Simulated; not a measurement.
Trial structure: Disiloxane (intended: SMILES [SiH3]O[SiH3]), torsions set: Si1-O2-Si3-H7 = 180 deg, H4-Si1-O2-Si3 = 120 deg; pre-relaxed with PBE0/def2-TZVP. The geometry shown is the pre-relaxed one.

```xyz
9

Si     1.5711    -0.0650     0.0613
O      0.0377     0.2761    -0.3876
Si    -1.5651     0.1074    -0.1208
H      2.2638    -0.7549    -1.0553
H      2.2805     1.2000     0.3764
H      1.5793    -0.9438     1.2614
H     -2.2917     0.8618    -1.1703
H     -1.9252     0.6452     1.2173
H     -1.9504    -1.3269    -0.1828
```
Charge 0, spin multiplicity 1.

The numbers are results of frozen-core MP2/def2-TZVP, restricted as run, not measurements.

After 9 energy evaluations the energy has fallen by 0.14 kcal/mol and the intended bonds are there. The end point (Cs): first-order saddle, 50i cm⁻¹. The set torsions now read -180, 121°. The lowest imaginary mode moves mainly H4, H5, H6, H8, H9. The symmetry of the start probably held the run here.
Displaced along the imaginary mode, the structure relaxes by a further 0.15 kcal/mol and now the bonds are those of the previous point (now against before: another conformation, H–Si–O–Si torsions 52/58/62/69/171/178° against 1/60/119/121/180°). The end point (C1): minimum. The set torsions now read 178, 69°.

Final geometry:
Distances (Å): Si1–O2 1.642, Si1–H4 1.478, Si1–H5 1.474, Si1–H6 1.479, O2–Si3 1.642, Si3–H7 1.474, Si3–H8 1.478, Si3–H9 1.478; angles (°): O2–Si1–H4 110.1, O2–Si1–H5 108.2, O2–Si1–H6 110.2, H4–Si1–H5 109.6, H4–Si1–H6 109.0, H5–Si1–H6 109.7, Si1–O2–Si3 145.7, O2–Si3–H7 108.2, O2–Si3–H8 110.1, O2–Si3–H9 110.2, H7–Si3–H8 109.7, H7–Si3–H9 109.6, H8–Si3–H9 109.0.

Bonds are judged by distance (1.2 times the sum of covalent radii, 1.32 for bridging hydrogen, 1.5 where pieces are held stiffly; atoms across a flat four-ring of two O, N, S or halogen bridges, and doubly bridged s-block atoms, are not joined).
